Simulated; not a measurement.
All-electron atom: B3+ in [He] (the NIST ground configuration).

Method: Dirac Kohn-Sham, BLYP, spin-unpolarised, spherical densities, finite nucleus; Fermi nuclear charge, rms radius 2.406 fm; computed with a radial shooting solver on a logarithmic mesh with Libxc functionals.

Energy parts (eV):
total: -599.385
kinetic: 598.485
electron-nucleus: -1275.619
Hartree: 157.432
exchange-correlation: -79.683

Orbitals (lengths in bohr, moments of r in powers of bohr; <r^-3> diverges for s and p1/2; r(90%) holds 90 % of the orbital's charge):
orbital  occ.  eigenvalue (eV)  <1/r>    <r^4>  r(90%)  <r^-3>
1s1/2       2        -231.9088  4.688  0.05496   0.586       -

The highest occupied level is 1s1/2 at -231.91 eV. The electron density at the nucleus is 71.11 e/bohr^3.

Timing: the run behind this took 0.02 s of wall time on one thread (processor not recorded).
